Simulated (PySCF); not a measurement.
Bonding in `CCn1cpc(N(C)C)c1`

C₇H₁₃N₂P.
Atom-mapped SMILES: `[CH3:1][CH2:2][n:3]1[cH:4][p:5][c:6]([N:7]([CH3:8])[CH3:9])[cH:10]1` (hydrogens: H11, H12, H13 on C1; H14, H15 on C2; H16 on C4; H17, H18, H19 on C8; H20, H21, H22 on C9; H23 on C10)

Cartesian coordinates in Å at the GFN2-xTB level; atoms count from 1:
```
atom  x, y, z in Å
C1    -3.2927    0.1227    1.0895
C2    -2.5363    1.0012    0.0932
N3    -1.3561    0.3379   -0.3984
C4    -1.3485   -0.4663   -1.4761
P5     0.1657   -1.2167   -1.7847
C6     0.8087   -0.3984   -0.3385
N7     2.0922   -0.5920    0.1497
C8     2.6001    0.3999    1.0679
C9     3.0555   -1.0951   -0.7986
C10   -0.1569    0.3827    0.2462
H11   -3.5994   -0.8058    0.6132
H12   -4.1769    0.6408    1.4514
H13   -2.6565   -0.1205    1.9376
H14   -3.1815    1.2390   -0.7575
H15   -2.2371    1.9375    0.5738
H16   -2.2457   -0.5769   -2.0598
H17    2.6529    1.4038    0.6231
H18    1.9608    0.4420    1.9492
H19    3.5995    0.1070    1.3863
H20    3.9550   -1.4050   -0.2667
H21    3.3293   -0.3511   -1.5599
H22    2.6302   -1.9632   -1.3034
H23   -0.0670    1.0035    1.1183
```

Bond orders from the PBE0/pcSseg-1 density (PySCF). One conformer (not necessarily the lowest) at the GFN2-xTB geometry, without solvent, vibrations or thermal averaging.

Task: How far do the computed orders between heavy atoms stray from the drawn ones?

Result: The largest departure is 0.437, at C10–N3 (drawn aromatic, 1.063), counting aromatic bonds as 1.5. The bonds drawn aromatic range from 1.06 to 1.44.

Task: Give the Mayer order of every bond between heavy atoms, beside its length.

Result: 
```csv
bond,drawn as,length (Å),Mayer order
C1–C2,single,1.529,1.050
C2–N3,single,1.440,0.921
N3–C4,aromatic,1.345,1.233
C4–P5,aromatic,1.718,1.397
P5–C6,aromatic,1.782,1.188
C6–N7,single,1.387,0.997
N7–C8,single,1.444,0.985
N7–C9,single,1.442,0.973
C6–C10,aromatic,1.373,1.441
C10–N3,aromatic,1.362,1.063
```

By pair of heavy elements: C–C: lowest C1–C2 (1.050, 1.529 Å), highest C6–C10 (1.441, 1.373 Å). C–N: lowest C2–N3 (0.921, 1.440 Å), highest N3–C4 (1.233, 1.345 Å); in 1 of the 15 pairs the longer bond (by over 0.003 Å) has the higher order (by 0.02 or more). C–P: lowest P5–C6 (1.188, 1.782 Å), highest C4–P5 (1.397, 1.718 Å).

Task: And the bonds to hydrogen?

Result: C–H: 0.95 to 0.96 (13 bonds).

Task: Sum the orders of all bonds at each heavy atom with more than one neighbour and set the sums beside the valence in the SMILES.

Result: C1 3.940 (drawn 4), C2 3.867 (drawn 4), N3 3.217 (drawn 3), C4 3.582 (drawn 4), P5 2.585 (drawn 3), C6 3.626 (drawn 4), N7 2.955 (drawn 3), C8 3.857 (drawn 4), C9 3.837 (drawn 4), C10 3.467 (drawn 4). Orders between atoms that aren't bonded are not in these sums.

Mayer orders depend on the basis set.

Run time: the PBE0/pcSseg-1 NMR shielding run behind this (23 atoms in its input) took 61 s (wall time) on one thread of Arm Neoverse V1, with a peak memory of 1.1 GiB. The host was shared with other jobs.
